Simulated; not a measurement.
CH$_{8}$OSi$_{2}$, closed shell: a relaxation.

in.yaml

```yaml
crystal:
  periodic: [false, false, false]
  atoms:
    - {symbol: Si, position_ang: [-0.275889, 0.211624, -0.646787]}
    - {symbol: O, position_ang: [0.451161, 1.486595, 1.036786]}
    - {symbol: C, position_ang: [1.300881, 0.249745, -1.277265]}
    - {symbol: H, position_ang: [1.080718, 1.450883, 0.630495]}
    - {symbol: H, position_ang: [-1.311160, 1.226447, -1.012555]}
    - {symbol: Si, position_ang: [-1.083803, -1.533744, 0.668587]}
    - {symbol: H, position_ang: [0.053958, 2.382186, 0.992135]}
    - {symbol: H, position_ang: [1.584175, 0.946194, -2.054886]}
    - {symbol: H, position_ang: [1.988513, -0.570023, -1.096389]}
    - {symbol: H, position_ang: [-1.946044, -1.128278, 1.814859]}
    - {symbol: H, position_ang: [0.056392, -2.337426, 1.186133]}
    - {symbol: H, position_ang: [-1.898901, -2.384204, -0.240912]}
basis:
  gaussian: {orbitals: def2-TZVP}
hamiltonian: {xc: pbe0, dispersion: d4}
relax: {f_tol: 0.005, max_steps: 200}
```

Run by:

```bash
dft run in.yaml --threads 4 --pin off --events-out ev --progress --plain --max-ram 9574MiB
```

Output of the program:

```
Functional definition: PBE0
  name "PBE0"
  cite "Adamo & Barone, J. Chem. Phys. 110, 6158 (1999) doi:10.1063/1.478522"
  cite "Perdew, Burke & Ernzerhof, Phys. Rev. Lett. 77, 3865 (1996) doi:10.1103/PhysRevLett.77.3865"
  parent pbe
  parameter a = 0.25
  parameter kappa = 0.804
  parameter beta = 0.06672455060314922
  exchange = (1 - a)*pbe_x(kappa = kappa, mu = beta*pi^2/3) + a*exact_x
  correlation = pbe_c(beta = beta)
1219 factors; their error is unknown
mean field evaluation 1: about -18945.4547 eV, gradient 7.7e1 eV
mean field evaluation 2: about -18921.5775 eV, gradient 1.1e2 eV
mean field evaluation 4: about -18957.0347 eV, gradient 1.1e1 eV
mean field evaluation 8: about -18957.3083 eV, gradient 1.2e-1 eV
mean field evaluation 16: about -18957.3744 eV, gradient 2.8e-4 eV
mean field -18957.37436569 eV, -696.6706581692 hartree, gradient 2.3e-5 eV, S^2 0.000000; 0 other end points of the search recorded, 0 dependent functions left out
the calculation of the forces begins
reference -18957.37440118 eV, -696.6706594735 hartree; 25, 25 occupied and 159, 159 virtual orbitals, 1219 factors
relax step   1: F+E_penalty+E_count = -18957.59697917 eV  Δ(F+E_penalty+E_count) = +0.000e0 eV  max|allowed force component| = 2.137e1 eV/Å  Δτ_max = 0.0000 Å  (28 SCF iters, accepted)
relax step   2: F+E_penalty+E_count = -18959.82641580 eV  Δ(F+E_penalty+E_count) = -2.229e0 eV  max|allowed force component| = 3.063e-1 eV/Å  Δτ_max = 0.1944 Å  (35 SCF iters, accepted)
relax step   3: F+E_penalty+E_count = -18959.77290738 eV  Δ(F+E_penalty+E_count) = +5.351e-2 eV  max|allowed force component| = 1.146e0 eV/Å  Δτ_max = 0.1913 Å  (31 SCF iters, rejected (line search))
relax step   4: F+E_penalty+E_count = -18959.83561948 eV  Δ(F+E_penalty+E_count) = -9.204e-3 eV  max|allowed force component| = 4.808e-1 eV/Å  Δτ_max = 0.0927 Å  (31 SCF iters, accepted)
relax step   5: F+E_penalty+E_count = -18959.84862278 eV  Δ(F+E_penalty+E_count) = -1.300e-2 eV  max|allowed force component| = 3.228e-1 eV/Å  Δτ_max = 0.1000 Å  (30 SCF iters, accepted)
relax step   6: F+E_penalty+E_count = -18959.80760603 eV  Δ(F+E_penalty+E_count) = +4.102e-2 eV  max|allowed force component| = 8.176e-1 eV/Å  Δτ_max = 0.1266 Å  (31 SCF iters, rejected (line search))
relax step   7: F+E_penalty+E_count = -18959.85702522 eV  Δ(F+E_penalty+E_count) = -8.402e-3 eV  max|allowed force component| = 9.613e-2 eV/Å  Δτ_max = 0.0607 Å  (31 SCF iters, accepted)
relax step   8: F+E_penalty+E_count = -18959.86133873 eV  Δ(F+E_penalty+E_count) = -4.314e-3 eV  max|allowed force component| = 6.117e-2 eV/Å  Δτ_max = 0.0320 Å  (31 SCF iters, accepted)
relax step   9: F+E_penalty+E_count = -18959.86577799 eV  Δ(F+E_penalty+E_count) = -4.439e-3 eV  max|allowed force component| = 6.618e-2 eV/Å  Δτ_max = 0.0655 Å  (31 SCF iters, accepted)
relax step  10: F+E_penalty+E_count = -18959.86671276 eV  Δ(F+E_penalty+E_count) = -9.348e-4 eV  max|allowed force component| = 6.539e-2 eV/Å  Δτ_max = 0.0334 Å  (31 SCF iters, accepted)
relax step  11: F+E_penalty+E_count = -18959.86710241 eV  Δ(F+E_penalty+E_count) = -3.896e-4 eV  max|allowed force component| = 4.481e-2 eV/Å  Δτ_max = 0.0230 Å  (31 SCF iters, accepted)
relax step  12: F+E_penalty+E_count = -18959.86731680 eV  Δ(F+E_penalty+E_count) = -2.144e-4 eV  max|allowed force component| = 2.972e-2 eV/Å  Δτ_max = 0.0116 Å  (32 SCF iters, accepted)
relax step  13: F+E_penalty+E_count = -18959.86742343 eV  Δ(F+E_penalty+E_count) = -1.066e-4 eV  max|allowed force component| = 1.755e-2 eV/Å  Δτ_max = 0.0144 Å  (32 SCF iters, accepted)
relax step  14: F+E_penalty+E_count = -18959.86742919 eV  Δ(F+E_penalty+E_count) = -5.763e-6 eV  max|allowed force component| = 1.558e-2 eV/Å  Δτ_max = 0.0056 Å  (32 SCF iters, accepted)
relax step  15: F+E_penalty+E_count = -18959.86742046 eV  Δ(F+E_penalty+E_count) = +8.733e-6 eV  max|allowed force component| = 8.737e-3 eV/Å  Δτ_max = 0.0178 Å  (31 SCF iters, rejected (line search))
relax step  16: F+E_penalty+E_count = -18959.86747397 eV  Δ(F+E_penalty+E_count) = -4.478e-5 eV  max|allowed force component| = 2.819e-3 eV/Å  Δτ_max = 0.0085 Å  (32 SCF iters, accepted)
relax step  17: F+E_penalty+E_count = -18959.86748359 eV  Δ(F+E_penalty+E_count) = -9.620e-6 eV  max|allowed force component| = 3.264e-3 eV/Å  Δτ_max = 0.0045 Å  (33 SCF iters, accepted)
relax step  18: F+E_penalty+E_count = -18959.86749911 eV  Δ(F+E_penalty+E_count) = -1.552e-5 eV  max|allowed force component| = 6.945e-3 eV/Å  Δτ_max = 0.0104 Å  (32 SCF iters, accepted)
relax step  19: F+E_penalty+E_count = -18959.86751411 eV  Δ(F+E_penalty+E_count) = -1.500e-5 eV  max|allowed force component| = 9.737e-3 eV/Å  Δτ_max = 0.0134 Å  (32 SCF iters, accepted)
relax step  20: F+E_penalty+E_count = -18959.86752323 eV  Δ(F+E_penalty+E_count) = -9.120e-6 eV  max|allowed force component| = 7.990e-3 eV/Å  Δτ_max = 0.0108 Å  (32 SCF iters, accepted)
relax step  21: F+E_penalty+E_count = -18959.86752865 eV  Δ(F+E_penalty+E_count) = -5.413e-6 eV  max|allowed force component| = 4.934e-3 eV/Å  Δτ_max = 0.0066 Å  (32 SCF iters, accepted)
Total energy: -18959.86756426 eV, -696.7622815266 hartree
Atom 0 at    -0.258821     0.170973    -0.750799 Å, force     0.001916    -0.002134    -0.000707 eV/Å
Atom 1 at     0.243392     1.569319     1.320889 Å, force     0.001842     0.001387    -0.001157 eV/Å
Atom 2 at     1.281254     0.100010    -1.489135 Å, force    -0.003419     0.004934    -0.000976 eV/Å
Atom 3 at     1.126301     1.558216     0.927393 Å, force    -0.003542     0.001803     0.001982 eV/Å
Atom 4 at    -1.218258     1.228747    -1.158071 Å, force     0.000181    -0.000859    -0.000232 eV/Å
Atom 5 at    -1.052401    -1.527158     0.621662 Å, force    -0.000744    -0.001285     0.002900 eV/Å
Atom 6 at    -0.061812     2.480036     1.256568 Å, force     0.002303    -0.002707    -0.000426 eV/Å
Atom 7 at     1.621834     0.836471    -2.208930 Å, force     0.001373    -0.000789     0.000824 eV/Å
Atom 8 at     1.978939    -0.702160    -1.276148 Å, force    -0.000810    -0.002342     0.000477 eV/Å
Atom 9 at    -1.853320    -0.969188     1.742311 Å, force     0.001691    -0.001832    -0.002602 eV/Å
Atom 10 at     0.107326    -2.282288     1.164935 Å, force    -0.002636     0.001978    -0.001377 eV/Å
Atom 11 at    -1.914434    -2.462981    -0.150474 Å, force     0.001847     0.001844     0.001293 eV/Å
Dipole moment:    -0.035209     0.444828     0.191164 e Å

[the SCF lines of later steps are left out]
```

The lines “mean field evaluation” count trial sets of orbitals through the whole run, from several starts and some on an approximate energy, so they need not fall steadily or lie above the final value.

The run took about 79 s on 4 CPU threads of an Intel Xeon Platinum 8488C (shared host).
